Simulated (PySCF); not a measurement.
Compound: C5H6O2S2.
Numbering: `[CH3:1][S:2](=[O:3])(=[O:4])[c:5]1[cH:6][cH:7][s:8][cH:9]1` (hydrogens: H10, H11, H12 on C1; H13 on C6; H14 on C7; H15 on C9)

The geometry is computed with GFN2-xTB (gas phase).

Problem. List the bond lengths, angles and torsions at this level.

Solution. 
| bond | length (Å) | order |
| --- | --- | --- |
| C1–S2 | 1.817 | single |
| S2=O3, S2=O4 | 1.436 | double |
| S2–C5 | 1.782 | single |
| C5–C6 | 1.413 | aromatic |
| C6–C7 | 1.357 | aromatic |
| C7–S8 | 1.722 | aromatic |
| S8–C9 | 1.714 | aromatic |
| C5–C9 | 1.357 | aromatic |
| C1–H10, C1–H11, C1–H12 | 1.082 | single |
| C6–H13 | 1.074 | single |
| C7–H14 | 1.072 | single |
| C9–H15 | 1.071 | single |

Bonds in one row agree within 0.01 Å and their mean is given. Orders are formal, as drawn. A selection of angles:
| angle | degrees |
| --- | --- |
| S2–C1–H10 | 107.8 |
| H10–C1–H11 | 110.6 |
| C1–S2–O3 | 108.6 |
| C1–S2–C5 | 102.7 |
| O3–S2–O4 | 118.6 |
| O3–S2–C5 | 108.4 |
| O4–S2–C5 | 108.8 |
| S2–C5–C6 | 123.6 |
| S2–C5–C9 | 123.1 |
| C6–C5–C9 | 113.3 |
| C5–C6–C7 | 111.9 |
| C5–C6–H13 | 122.9 |
| C7–C6–H13 | 125.2 |
| C6–C7–S8 | 112.0 |
| C6–C7–H14 | 128.5 |
| S8–C7–H14 | 119.5 |
| C7–S8–C9 | 91.3 |
| S8–C9–H15 | 121.3 |
| C5–C9–S8 | 111.5 |
| C5–C9–H15 | 127.2 |

Dihedral angles: C1–S2–C5–C6 -81° (synclinal). The mirror-image conformer, all signs reversed, is as good.

S2 (sulfonyl sulfur) is distorted tetrahedral (angles from 102.7° to 118.6°). S8 (thiophene-type sulfur) is bent (angle 91.3°). Of the pairs four or more bonds apart, O3···H15 is among the closest relative to their van der Waals radii: 2.77 Å, 102 % of the sum of Bondi's values. The 5-membered ring C5–C6–C7–S8–C9 has internal angles of 91.3° to 113.3°; it is planar, 0.00 Å rms from its mean plane, widest ring torsion 0°. The C–S distances run from 1.714 Å (S8–C9, aromatic) to 1.817 Å (C1–S2, drawn single), a spread of 0.103 Å. The C–C distances run from 1.357 Å (C6–C7, aromatic) to 1.413 Å (C5–C6, aromatic), a spread of 0.056 Å.

Point group: C1 (no symmetry element, even within 0.4 Å). Stationary, but not proved a minimum. The numbers are those of one conformer.

Timing: the PBE0/pcSseg-1 NMR shielding run behind this (15 atoms in its input) took 33 s of wall time on one thread (processor not recorded).
